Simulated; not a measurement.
`[GeH3][SiH]1CS1` + `CBP` → `P[SiH]1CS1` + `C[BH][GeH3]`  (redistribution)

Isolated molecules relaxed with PBE0-D4/def2-TZVP; ΔE leaves out vibrations. CBS: MP2 limit from def2 TZ/QZ plus the TZ coupled-cluster correction, frozen cores. For Ge outer-core shells are correlated without core-valence functions, which leaves a few kJ/mol of doubt a bond. Scalar relativity is left out up to krypton. One conformer a species, not always the lowest.

| species | CCSD(T)/CBS(def2) energy (Eh) |
| --- | --- |
| `[GeH3][SiH]1CS1` | -2804.62548 |
| `CBP` | -407.38441 |
| `P[SiH]1CS1` | -1068.85395 |
| `C[BH][GeH3]` | -2143.14307 |

Question: Work out ΔE.

Answer: ΔE = (-1068.85395) + (-2143.14307) − (-2804.62548) − (-407.38441) = 0.01287 Eh = +33.8 kJ/mol.

Largest T1 diagnostic among the species: 0.015.

Wall-clock times of runs on species here: PBE0-D4/def2-TZVP vibrational analysis (3 runs), 62 s to 3.3 min each. They ran on 2 threads of Arm Neoverse V1 or Intel Xeon Platinum 8375C (where recorded). Some shared hosts; development build.
